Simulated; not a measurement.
Cm, configuration [Hg] 5f7 6p5 6d2 7s2 (not the ground configuration).

Calculated with a radial shooting solver on a logarithmic mesh with Libxc functionals: Dirac Kohn-Sham, PBE, spin-unpolarised, spherical densities, finite nucleus; open shells are shared between the two j in proportion to 2j + 1; Fermi nuclear charge, rms radius 5.8153 fm.

Energy parts (eV):
part                       energy
total                  -852761.43
kinetic                1068281.51
electron-nucleus      -2222559.11
Hartree                 315609.92
exchange-correlation    -14093.75

Orbitals (lengths in bohr, moments of r in powers of bohr; r(max) is where P^2 peaks):
| orbital | occ. | eigenvalue (eV) | r(max) | <r^2> | <r^4> |
|---|---|---|---|---|---|
| 1s1/2 | 2 | -128364.9 | 0.007512 | 0.0002319 | 1.560e-07 |
| 2s1/2 | 2 | -24375.32 | 0.04546 | 0.003390 | 0.00002069 |
| 2p1/2 | 2 | -23569.75 | 0.03201 | 0.002309 | 0.00001164 |
| 2p3/2 | 4 | -18830.68 | 0.04148 | 0.003469 | 0.00002368 |
| 3s1/2 | 2 | -6241.847 | 0.1286 | 0.02196 | 0.0007343 |
| 3p1/2 | 2 | -5867.634 | 0.1186 | 0.01961 | 0.0006163 |
| 3p3/2 | 4 | -4763.532 | 0.1373 | 0.02568 | 0.001033 |
| 3d3/2 | 4 | -4168.324 | 0.1053 | 0.01916 | 0.0006460 |
| 3d5/2 | 6 | -3949.837 | 0.1102 | 0.02076 | 0.0007469 |
| 4s1/2 | 2 | -1634.231 | 0.2856 | 0.1009 | 0.01458 |
| 4p1/2 | 2 | -1461.951 | 0.2810 | 0.09998 | 0.01465 |
| 4p3/2 | 4 | -1167.930 | 0.3167 | 0.1265 | 0.02326 |
| 4d3/2 | 4 | -893.4045 | 0.3038 | 0.1244 | 0.02379 |
| 4d5/2 | 6 | -840.1184 | 0.3138 | 0.1327 | 0.02695 |
| 4f5/2 | 6 | -478.6768 | 0.2643 | 0.1232 | 0.02667 |
| 4f7/2 | 8 | -464.2898 | 0.2686 | 0.1271 | 0.02831 |
| 5s1/2 | 2 | -374.1829 | 0.5866 | 0.4219 | 0.2489 |
| 5p1/2 | 2 | -304.8678 | 0.6007 | 0.4533 | 0.2922 |
| 5p3/2 | 4 | -231.6806 | 0.6731 | 0.5734 | 0.4683 |
| 5d3/2 | 4 | -129.6639 | 0.7190 | 0.7071 | 0.7508 |
| 5d5/2 | 6 | -118.7184 | 0.7422 | 0.7572 | 0.8627 |
| 6s1/2 | 2 | -57.8313 | 1.233 | 2.012 | 5.802 |
| 6p1/2 | 1.66667 | -37.1003 | 1.335 | 2.496 | 9.253 |
| 6p3/2 | 3.33333 | -24.9353 | 1.533 | 3.397 | 17.46 |
| 5f5/2 | 3 | -9.8119 | 0.9078 | 1.732 | 6.460 |
| 5f7/2 | 4 | -8.3817 | 0.9257 | 1.848 | 7.560 |
| 7s1/2 | 2 | -4.9618 | 3.158 | 15.45 | 373.1 |
| 6d3/2 | 0.8 | -3.2746 | 2.097 | 9.413 | 175.5 |
| 6d5/2 | 1.2 | -2.5834 | 2.223 | 11.04 | 247.7 |

The highest occupied level is 6d5/2 at -2.583 eV. The electron density at the nucleus is 8.671e+06 e/bohr^3. The density falls to 0.001 e/bohr^3 at r = 5.22 bohr.

Cost: the calculation behind this took 0.2 s of wall time on one thread (processor not recorded).
